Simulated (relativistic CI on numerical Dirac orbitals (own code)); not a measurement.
# Radial parameters of Es LXXXII

These numbers are calculated, not measured: Dirac-Coulomb-Breit CI, KLI orbitals optimised for each configuration, QED by a radiative potential, unscaled Slater integrals (own radial code, finite nucleus).

Slater integrals F^k, G^k are unscaled and averaged over j, outside the closed core [Ne]; ζ comes from projecting the Hamiltonian with its Breit term on Σ l·s of the shell.

- 3s2 3p5 3d: ζ(3p) = 7.9684e+06, F^2(3p,3d) = 765150, G^1(3p,3d) = 802930, G^3(3p,3d) = 537640, ζ(3d) = 968160 cm⁻¹; <r>(3p) = 0.1271, <r^2>(3p) = 0.01888, <r>(3d) = 0.1155, <r^2>(3d) = 0.01541 (bohr units).
- 3s 3p6 3d: G^2(3s,3d) = 658960, ζ(3d) = 971580 cm⁻¹; <r>(3s) = 0.1248, <r^2>(3s) = 0.01795, <r>(3d) = 0.1155, <r^2>(3d) = 0.01541 (bohr units).
- 3s2 3p5 4s: ζ(3p) = 8.0156e+06, G^1(3p,4s) = 110610 cm⁻¹; <r>(3p) = 0.1267, <r^2>(3p) = 0.01877, <r>(4s) = 0.2372, <r^2>(4s) = 0.0637 (bohr units).

Averages of the first 10 configurations, taken without configuration mixing, which lowers the lowest level and can move excited configurations by several eV; other configurations of the list can lie among them:

```csv
Configuration,Parity,States,Average energy above the lowest level (eV)
3s2 3p6,even,1,0.8
3s2 3p5 3d,odd,60,1048.6
3s 3p6 3d,even,20,2389.1
3s2 3p5 4s,odd,12,5055.4
3s2 3p5 4p,even,36,5577.6
3s2 3p5 4d,odd,60,6007.9
3s2 3p5 4f,even,84,6219.3
3s 3p6 4s,even,4,6402.1
3p6 3d2,even,45,4794.5
3p5 3d3,odd,720,5837.8
```

Time and hardware: the run behind this needed 1.1 s of wall time on one thread of Intel Xeon 6975P-C (Granite Rapids). The host was shared, so the time is rough.
